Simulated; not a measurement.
Geometry (Å), basis def2-TZVPD:
```xyz
4

F     -0.04515     1.56521     0.01878
C     -0.00856     0.29679     0.00356
Cl     1.45882    -0.42502    -0.00383
Cl    -1.43190    -0.50837    -0.00737
```

Output of a run of the program:

```
WARN dft: RAYON_NUM_THREADS=1 ignored (pool sized by the plan → 1); use --threads N
Functional definition: PBE-QIDH
integrals: 0.22 GiB planned
1045 factors; integrals over basis functions are off by at most 7.5e-4 eV
mean field: 0.71 GiB planned
mean field evaluation 1: about -28763.8220 eV, gradient 4.1e1 eV
mean field evaluation 2: about -28764.0237 eV, gradient 4.0e1 eV
mean field evaluation 4: about -28766.4138 eV, gradient 2.8e0 eV
mean field evaluation 8: about -28766.4414 eV, gradient 4.3e-1 eV
mean field evaluation 16: about -28766.4419 eV, gradient 8.7e-5 eV
mean field -28766.44185233 eV, -1057.1472394785 hartree, gradient 2.3e-6 eV, S^2 0.000000; 0 other end points of the search recorded, 0 dependent functions left out
12 core orbitals not correlated
reference -28766.44186502 eV, -1057.1472399449 hartree; 12, 12 occupied and 145, 145 virtual orbitals, 1045 factors
second order -23.51941843 eV of doubles, -0.00000000 eV of singles
Total energy: -28774.28167117 eV, -1057.4353475067 hartree
```

Problem. Write an input that produces this run.

Solution. Several could match; the one computed here: 
Input:
```yaml
crystal:
  periodic: [false, false, false]
  atoms:
    - {symbol: F, position_ang: [-0.04514898, 1.56520838, 0.01877883]}
    - {symbol: C, position_ang: [-0.00856108, 0.29679236, 0.00356081]}
    - {symbol: Cl, position_ang: [1.45882399, -0.42502430, -0.00382508]}
    - {symbol: Cl, position_ang: [-1.43190004, -0.50836567, -0.00737341]}
basis:
  gaussian:
    orbitals: def2-TZVPD
hamiltonian:
  xc: {name: PBE-QIDH}
total_charge: 1
magnetization: {spin_polarized: false}
correlation: {electrons: outside_noble_gas}
```
